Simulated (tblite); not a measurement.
`[SiH3]O[C@H]1[CH]CC=C1` [radical] (doublet state). Computed geometry: GFN2-xTB, gas phase. This method treats the open shell by occupation alone, without spin polarisation.

```
atom  x, y, z in Å
Si1    2.5687    0.8105   -0.4022
O2     1.0870    0.9153    0.2302
C3     0.1831   -0.0954    0.6426
C4    -1.1261    0.4788    1.0343
C5    -2.2164   -0.0567    0.1888
C6    -1.4967   -1.0181   -0.7093
C7    -0.1975   -1.0485   -0.4591
H8     2.9072    2.2235   -0.4483
H9     2.5690    0.1798   -1.7268
H10    3.4646    0.0279    0.4591
H11    0.6748   -0.6325    1.4758
H12   -1.2310    1.2911    1.7249
H13   -2.9942   -0.5586    0.7792
H14   -2.7319    0.7247   -0.3853
H15   -2.0167   -1.5956   -1.4538
H16    0.5485   -1.6372   -0.9615
```

Problem. Which two atoms are farthest apart?

Solution. H8···H13, 6.64 Å; the next longest distance is 6.49 Å.

Problem. Work out the bond lengths Si1–O2, O2–C3, C3–C4, C4–C5, C5–C6, C5–H13, C5–H14 in Å.

Solution. For Si1–O2 the difference vector is (-1.4817, 0.1048, 0.6324) Å, of length 1.6144 Å. Si1–O2 1.614; O2–C3 1.417; C3–C4 1.482; C4–C5 1.480; C5–C6 1.500; C5–H13 1.098; C5–H14 1.098 Å.

Problem. Give the dihedral angles C4–C5–C6–C7, H13–C5–C6–C7, C7–C3–C4–H12, H11–C3–C4–C5.

Solution. C4–C5–C6–C7 -1° (synperiplanar); H13–C5–C6–C7 -121° (anticlinal); C7–C3–C4–H12 -173° (antiperiplanar); H11–C3–C4–C5 -121° (anticlinal). Dihedral signs follow IUPAC: positive where, seen along the central bond, the front bond turns clockwise onto the rear one.

Problem. What is the repulsion energy of the bare nuclei, Σ ZA·ZB/RAB?

Solution. 357.86 Eh over 120 pairs, with full nuclear charges and distances in bohr; the largest single term is 36.71 Eh (Si1 with O2).

Problem. Write the matrix of distances between heavy atoms (Å, lower triangle).

Solution. 
```
Si1   0.000
O2    1.614  0.000
C3    2.757  1.417  0.000
C4    3.978  2.395  1.482  0.000
C5    4.899  3.444  2.442  1.480  0.000
C6    4.468  3.361  2.345  2.328  1.500  0.000
C7    3.333  2.446  1.506  2.329  2.341  1.323  0.000
```

Its GFN2-xTB frequencies are all real (lowest 25 cm⁻¹).

The run took 0.72 s on one thread, Arm Neoverse V1 (aarch64), shared host with 32 logical CPUs at a one-minute load of 30. That covers the optimisation of the geometry.

One conformer stands for the species.
